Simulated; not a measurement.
All-electron atom: the nitrogen ion N4+ in [He] 2s1. All-electron calculation, Dirac Kohn-Sham, PBE, spin-unpolarised, spherical densities, finite nucleus; Fermi nuclear charge, rms radius 2.5582 fm. Program: a radial shooting solver on a logarithmic mesh with Libxc functionals.

Unscreened Slater integrals over Kohn-Sham orbitals (hartree). Large and small components are both included. Empty in this configuration: 2p1/2.

| integral | value |
|---|---|
| F0(2s1/2,2s1/2) | 0.85725 |
| F0(2s1/2,1s1/2) | 1.1997 |
| G0(2s1/2,1s1/2) | 0.10820 |
| F0(2s1/2,2p1/2) | 0.89293 |
| G1(2s1/2,2p1/2) | 0.53222 |
| F0(1s1/2,1s1/2) | 4.1274 |
| F0(1s1/2,2p1/2) | 1.2959 |
| G1(1s1/2,2p1/2) | 0.19201 |
| F0(2p1/2,2p1/2) | 0.94687 |

Run time: the calculation behind this took 0.03 s on one thread (processor not recorded).
